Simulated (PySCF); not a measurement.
Compound: C₆H₅NO₂.
Numbering: `[O:1]=[CH:2][O:3][c:4]1[cH:5][cH:6][n:7][cH:8][cH:9]1`

Geometry (GFN2-xTB, Å), atoms numbered from 1 in this order:
```
atom  x, y, z in Å
O1     2.487   -1.449    0.854
C2     1.723   -2.058    0.169
O3     0.566   -1.664   -0.345
C4     0.005   -0.408   -0.161
C5    -1.157   -0.166   -0.890
C6    -1.770    1.066   -0.747
N7    -1.312    2.020    0.046
C8    -0.214    1.777    0.735
C9     0.495    0.584    0.677
H10    1.885   -3.101   -0.158
H11   -1.551   -0.928   -1.542
H12   -2.674    1.303   -1.293
H13    0.126    2.581    1.374
H14    1.390    0.445    1.260
```

NICS is the negative of the GIAO shielding at a point without a nucleus: at the ring centre (0) and 1 Å above and below it (1); zz is the component along the ring normal. Level: GIAO PBE0/pcSseg-1 (PySCF, non-relativistic, gas phase) on the GFN2-xTB geometry, one conformer.

Ring bond lengths (Å), with Mayer bond orders in brackets: C4–C5 1.393 (1.40), C5–C6 1.384 (1.42), C6–N7 1.322 (1.47), N7–C8 1.319 (1.50), C8–C9 1.389 (1.37), C9–C4 1.388 (1.41).

Task: Give the NICS values of each ring in ppm.

Result: 
```tsv
ring	type	NICS(0)	NICS(1), two faces	NICS(1)zz, two faces	rms pucker (Å)	centre to ring atoms, mean (Å)
C4–C5–C6–N7–C8–C9	6-membered ring with N; formal bonds all aromatic	-8.9	-11.3 / -11.3	-28.0 / -27.9	0.00	1.37
```

Task: What do they say, and how far can they be read as aromaticity?

Result: 
- C4–C5–C6–N7–C8–C9: mean NICS(1)zz -28.0 ppm, shielded. The ring is flat and has no four-coordinate atom; by the NICS criterion it is aromatic.

Task: How equal are the bonds by HOMA? Use HOMA with the parameters of Krygowski (1993).

Result: 
- C4–C5–C6–N7–C8–C9: HOMA 0.99; the largest term is that of N7–C8, α(R − Ropt)² = 0.02. The geometric and the magnetic index point the same way.

Task: At the first NICS(1) probe listed for ring C4–C5–C6–N7–C8–C9, 1 Å off the ring, how large is the induced field along the normal in 11.7 T applied along it?

Result: NICSzz × B0 = -28.0 ppm × 11.7 T = -328 μT, against the applied field.

Task: What are the shieldings of the ring atoms and their hydrogens in the same run (means over atoms taken as equivalent)?

Result: 
```json
{"atoms": "C4", "environment": "aromatic carbon bearing oxygen", "σ isotropic (ppm)": "21.3"}
{"atoms": "C5 (×2)", "environment": "aromatic CH carbon", "σ isotropic (ppm)": "67.5"}
{"atoms": "C6 (×2)", "environment": "aromatic CH next to a ring nitrogen", "σ isotropic (ppm)": "29.4"}
{"atoms": "N7", "environment": "pyridine-type nitrogen", "σ isotropic (ppm)": "-90.4"}
{"atoms": "H11 (×2)", "environment": "aromatic hydrogen", "σ isotropic (ppm)": "23.70"}
{"atoms": "H12 (×2)", "environment": "aromatic hydrogen", "σ isotropic (ppm)": "22.68"}
```

The run took 19 s on one thread of an Arm Neoverse V2, no GPU (shared host). This is the whole shielding run at PBE0/pcSseg-1, SCF included.
